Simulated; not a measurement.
Kinetic energies: the exact non-interacting value of the Kohn-Sham orbitals and orbital-free approximations, as 100 (|E| - |E exact|)/|E exact|, negative where the magnitude is too small. Species: Cr12+ [Ne] 3s2; N [He] 2s2 2p3; No+ [Rn] 5f14 7s1. Calculated with a radial shooting solver on a logarithmic mesh with Libxc functionals: non-relativistic Kohn-Sham, r2SCAN, spin-polarised, spherical densities, point nucleus; meta-GGA in the generalised Kohn-Sham scheme. Every spin shell is full or empty, so the densities are truly spherical. Functionals are evaluated on that one density, not self-consistently.

functional,Cr12+,N,No+
exact (hartree),984.075,54.4338,32788.9
Thomas-Fermi,-6.87,-9.06,-4.25
TF + vW,+50.81,+72.00,+28.37
TF + vW/5,+4.67,+7.15,+2.27
LC94,+0.24,+0.22,+0.05
revAPBEK,+0.68,+0.94,+0.18
Perdew 92,-0.44,-0.04,-0.62
Thakkar,-0.04,+0.31,-0.83
Pearson,-1.35,-3.09,-0.75
LKT,+28.88,+45.14,+14.54
DePristo-Kress,+0.15,-0.63,-0.19
Ernzerhof,+0.14,+1.41,-0.44

Time and hardware: 3 timed runs behind this needed 0.07 to 0.24 s of wall time each, on one thread (processor not recorded).
